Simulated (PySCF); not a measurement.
Intended: H₂S₂, triplet, geometry from GFN2-xTB (a higher spin typed on purpose: for a closed-shell molecule this is an excited state), DF-MP2/def2-SVP with a frozen core (10 orbitals), run with PySCF.

Input for PySCF:
```python
from pyscf import gto, scf, mp

mol = gto.M(
    atom='''
S    -1.02408984   -0.06334486    0.72468463
S     1.02408984    0.06334486   -0.72468463
H    -1.73729574   -0.08439395   -0.39468222
H     1.73729574    0.08439395    0.39468222
''',
    basis='def2-svp',
    spin=2,
    verbose=4,
)

mf = scf.UHF(mol)
mf = mf.density_fit(auxbasis='def2-universal-jkfit')
mf.kernel()

pt = mp.MP2(mf)
pt.kernel(10)
print('E(MP2) = %.10f' % pt.e_tot)
```

What the program printed (banner, timings and long lists left out):

```
PySCF version 2.14.0

[INPUT] verbose = 4
[INPUT] num. atoms = 4
[INPUT] num. electrons = 34
[INPUT] charge = 0
[INPUT] spin (= nelec alpha-beta = 2S) = 2
[INPUT] symmetry False subgroup None
[INPUT] Mole.unit = angstrom
[INPUT] Symbol           X                Y                Z      unit          X                Y                Z       unit  Magmom
[INPUT]  1 S     -1.024089840000  -0.063344860000   0.724684630000 AA   -1.935249324550  -0.119704436799   1.369455477382 Bohr   0.0
[INPUT]  2 S      1.024089840000   0.063344860000  -0.724684630000 AA    1.935249324550   0.119704436799  -1.369455477382 Bohr   0.0
[INPUT]  3 H     -1.737295740000  -0.084393950000  -0.394682220000 AA   -3.283013145974  -0.159481452070  -0.745841302035 Bohr   0.0
[INPUT]  4 H      1.737295740000   0.084393950000   0.394682220000 AA    3.283013145974   0.159481452070   0.745841302035 Bohr   0.0

nuclear repulsion = 72.9074049595132
number of shells = 22
number of NR pGTOs = 86
number of NR cGTOs = 46
basis = def2-svp
ecp = {}

******** <class 'pyscf.df.df_jk.DFUHF'> ********
method = DFUHF
initial guess = minao
damping factor = 0
level_shift factor = 0
DIIS = <class 'pyscf.scf.diis.CDIIS'>
diis_start_cycle = 1
diis_space = 8
diis_damp = 0
SCF conv_tol = 1e-09
SCF conv_tol_grad = None
SCF max_cycles = 50
direct_scf = False
number electrons alpha = 18  beta = 16
Set gradient conv threshold to 3.16228e-05
******** <class 'pyscf.df.df.DF'> ********
auxbasis = def2-universal-jkfit
init E= -795.605396443297

cycle= 1 E= -795.858110708576  delta_E= -0.253  |g|= 0.162  |ddm|= 1.47
cycle= 2 E= -795.882450211202  delta_E= -0.0243  |g|= 0.0502  |ddm|= 0.219
cycle= 3 E= -795.885130445357  delta_E= -0.00268  |g|= 0.0188  |ddm|= 0.0786
cycle= 4 E= -795.885641009108  delta_E= -0.000511  |g|= 0.00493  |ddm|= 0.0482
cycle= 5 E= -795.885685165594  delta_E= -4.42e-05  |g|= 0.00159  |ddm|= 0.0163
cycle= 6 E= -795.885690623209  delta_E= -5.46e-06  |g|= 0.000578  |ddm|= 0.00553
cycle= 7 E= -795.885691454154  delta_E= -8.31e-07  |g|= 0.000236  |ddm|= 0.00223
cycle= 8 E= -795.88569161263  delta_E= -1.58e-07  |g|= 7.25e-05  |ddm|= 0.00121
cycle= 9 E= -795.885691625979  delta_E= -1.33e-08  |g|= 3.17e-05  |ddm|= 0.000288
cycle= 10 E= -795.885691628615  delta_E= -2.64e-09  |g|= 1.3e-05  |ddm|= 0.000116
cycle= 11 E= -795.885691629106  delta_E= -4.91e-10  |g|= 4.74e-06  |ddm|= 5.44e-05
Extra cycle  E= -795.885691629145  delta_E= -3.85e-11  |g|= 3.09e-06  |ddm|= 9.82e-06
converged SCF energy = -795.885691629145  <S^2> = 2.0304554  2S+1 = 3.0202354

******** <class 'pyscf.mp.dfump2.DFUMP2'> ********
nocc = (np.int64(18), np.int64(16)), nmo = (46, 46)
E(DFUMP2) = -796.165235717548  E_corr = -0.279544088403542
E(SCS-DFUMP2) = -796.155598531956  E_corr = -0.269906902811523
E_corr(same-spin) = -0.0756300037762243
E_corr(oppo-spin) = -0.203914084627318
E(MP2) = -796.1652357175
```

Task: Diagnose this run.

Result: The core count was passed to kernel() in place of the constructor, so no orbitals were frozen and all electrons were correlated. The run ends without an error, but with the wrong result: -796.16524 Eh against -796.14682 Eh for the correct input (-11.56 kcal/mol). Signs: MP2 correlation energy -0.2795 Eh in place of -0.2611 Eh. Mend: mp.MP2(mf, frozen=10).
```diff
-pt = mp.MP2(mf)
-pt.kernel(10)
+pt = mp.MP2(mf, frozen=10)
+pt.kernel()
 print('E(MP2) = %.10f' % pt.e_tot)
```
